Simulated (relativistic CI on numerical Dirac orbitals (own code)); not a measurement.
One change at a time: Ra XLII

Base calculation: Dirac-Coulomb-Breit CI, KLI orbitals optimised for each configuration, a model potential for QED, unscaled Slater integrals.

Configurations in the expansion (outside the closed core [Ar] 3d10): 4s2.4p6.4d10.4f, 4s2.4p6.4d9.4f2, 4s2.4p6.4d10.5s, 4s2.4p5.4d10.4f2, 4s2.4p6.4d10.5p, 4s.4p6.4d10.4f2, 4s2.4p6.4d10.5d, 4s2.4p6.4d9.4f.5s, 4s2.4p6.4d10.5f, 4s2.4p6.4d9.4f.5p, 4s2.4p6.4d10.5g, 4s2.4p6.4d10.6s, 4s2.4p6.4d10.6p, 4s2.4p5.4d10.4f.5s, 4s2.4p6.4d9.4f.5f, 4s2.4p6.4d10.6d, 4s2.4p6.4d10.6f, 4s2.4p6.4d10.7s, 4s.4p6.4d10.5s2, 4s2.4p5.4d10.4f.5d, 4s2.4p6.4d10.7p, 4p6.4d10.4f3, 4p6.4d9.4f4, 4p5.4d10.4f4. Double excitations out of closed p, d and f shells are left out; levels of such configurations are missing from the list, as are those of other unlisted configurations, and high levels can miss mixing partners. These lack a partner that the ground configuration has and come out too high: 4s2.4p6.4d9.4f.5s, 4s2.4p6.4d9.4f.5p, 4s2.4p5.4d10.4f.5s, 4s2.4p6.4d9.4f.5f, 4s2.4p5.4d10.4f.5d.

Variants: (1) one mean potential for all configurations. Shifts of the energy above 4s2.4p6.4d10.4f 2F°_5/2, in cm⁻¹, for the lowest level and the first level of each name with at least 55 % of one term (blank where a level changes its place among those of its configuration and J or its character, or is not in the variant):

```tsv
Level	Base	Δ(1)
4s2.4p6.4d10.4f 2F°_5/2	0	0
4s2.4p6.4d10.4f 2F°_7/2	93825	-140
4s2.4p6.4d9.4f2 4F_3/2	2116882	-541
4s2.4p6.4d9.4f2 4P_1/2	2224343	-475
4s2.4p6.4d9.4f2 4K_15/2	2235953	-676
4s2.4p6.4d9.4f2 4K_17/2	2271439	-728
4s2.4p6.4d9.4f2 2D_3/2	2286845	-641
4s2.4p6.4d9.4f2 2L_17/2	2338381	-839
4s2.4p6.4d9.4f2 4I_15/2	2339262	-714
4s2.4p6.4d9.4f2 2K_15/2	2408338	-724
```

At this charge energies of transitions that change n are usually good to better than 1 %, and those within a shell (Δn = 0) to a few per cent.

Ionisation energy from the two ground configurations alone: base 1869.09 eV. The NIST ASD value (theoretical) is 1880 eV.

LS names give the leading component of a level, which can be under half, so a name can repeat, a term be missing and a line seem to break the LS rules.

Run times: of two timed runs behind this, the shorter needed 1.6 s of wall time and the longer 2.3 s, on one thread of Arm Neoverse V2. The hosts were shared with other jobs, which can slow a run.
